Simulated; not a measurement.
Reactions of C$_{2}$H$_{6}$OSi (`CC[Si]O`).

Calculated with an electronic-structure code (gas phase, PBE0-D4/def2-TZVP geometries, no zero-point term in ΔE). CCSD(T)/CBS is the MP2 limit (def2-TZVPP, def2-QZVPP) plus CCSD(T) − MP2 in def2-TZVPP, frozen cores. This one scheme is used for every species. Functionals use def2-TZVPP. Triplets are unrestricted, without spin–orbit coupling. def2 core potentials past Kr. For Br, In outer-core shells are correlated without core-valence functions, which leaves a few kJ/mol of doubt a bond. Scalar relativity is left out up to krypton. One conformer a species, not always the lowest.

| reaction | CCSD(T)/CBS(def2) (eV) |
| --- | --- |
| `CC[Si]O` + H₂ → `CC[SiH]` + H₂O | 1.28 |
| `CC[Si]O` + `NBCN` → `N[Si]O` + `CCBCN` | 0.12 |
| `CC[Si]O` + HBr → `O[Si]Br` + ethane | -1.68 |
| `CC[Si]O` + `C[N](C)[In]([OH])[Cl]` → `CN(C)[Si]O` + `C[CH2][In]([OH])[Cl]` | -1.05 |
| `CC[Si]O` → `O=CC[SiH3]` | 0.78 |
| `CC[Si]O` → `C=C[SiH2]O` | ? |
| `CC[Si]O` + `O[SiH2][SiH](O)F` → `CO[SiH2][SiH](O)F` + `C[Si]O` | 0.48 |
| `CC[Si]O` → `[CH2]` (triplet) + `C[Si]O` | 4.41 |
| `CC[Si]O` + silanol → `O[Si]O[SiH3]` + ethane | ? |
| `CC[Si]O` → `CC(=O)[SiH3]` | ? |

(1) Fill in the missing values. (Best estimate.)

Largest T1 diagnostic: 0.015, for `CC(=O)[SiH3]`.

Results:

(1) The calculation gave: `CC[Si]O` → `C=C[SiH2]O`: -0.45 eV; `CC[Si]O` + silanol → `O[Si]O[SiH3]` + ethane: -1.87 eV; `CC[Si]O` → `CC(=O)[SiH3]`: +0.95 eV.

Wall-clock times of runs on species here (2 to 15 atoms): PBE0-D4/def2-TZVPP single point (22 runs), 0.05 to 9.6 s each on 2 to 4 threads, plus one NVIDIA H100 GPU for 2 of the runs; PBE0-D4/def2-TZVP vibrational analysis (19 runs), 0.15 s to 4 min each on 2 to 4 threads. They ran on various AMD EPYC, Arm Neoverse and Intel Xeon processors (where recorded). Some hosts and some GPUs were shared, so the times are rough. The program was a development build.
